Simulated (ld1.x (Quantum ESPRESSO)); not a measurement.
# Co: PAW pseudisation with LDA (PZ), scalar-relativistic reference atom.

| Quantity | Value |
| --- | --- |
| Element | Co (Z = 27) |
| Generator | ld1.x (Quantum ESPRESSO) 7.5 |
| Type | PAW |
| Functional | LDA (PZ) |
| Relativity | scalar-relativistic |
| Frozen core | [Ar] |
| Valence charge | 9 |
| Reference configuration | 3d7 4s2 4p0 |
| Partial waves | 4s (bound): rcut 1.85, rcutus 2.15 bohr; 4s channel at -0.05 Ry: rcut 1.85, rcutus 2.15 bohr; 4p (bound, empty): rcut 2.15, rcutus 2.25 bohr; 4p channel at 0.35 Ry: rcut 2.15, rcutus 2.25 bohr; 3d (bound): rcut 0.70, rcutus 0.90 bohr; 3d channel at -0.15 Ry: rcut 0.70, rcutus 0.90 bohr |
| Local potential | all-electron potential smoothed inside 1.55 bohr (lloc = -1) |
| Core correction | Bessel-smoothed model core inside 0.90 bohr |
| Augmentation charge | BESSEL, radius 0.60 bohr |

Does the generator finish with these settings?

Yes, a potential is produced and its reference levels are reproduced.

Estimate the cutoffs (Ry, on a coarse ladder) from which the occupation-weighted sum of valence levels, in a spherical-Bessel basis at the reference potential, stays within 10 and 1 mRy of its value at 400 Ry.

140 Ry and 230 Ry.

Does the potential have ghost states?

No extra level below or beside the all-electron valence levels (s, p, d, f tested).

Is the overlap operator S = 1 + Σ q|β⟩⟨β| positive definite (Bessel basis up to 400 Ry)?

Yes: its lowest eigenvalue is 0.39 (s channel).

Which valence shell sets the plane-wave cutoff?

3d: its level needs 180 Ry to come within 1 mRy, against 8 Ry for 4s.

Its largest configuration-test error is -252 meV (3d6 4s0 4p0). Test run stopped at test 5 of 9 (negative rho).

The calculation behind this took 1.5 s on one thread (processor not recorded).
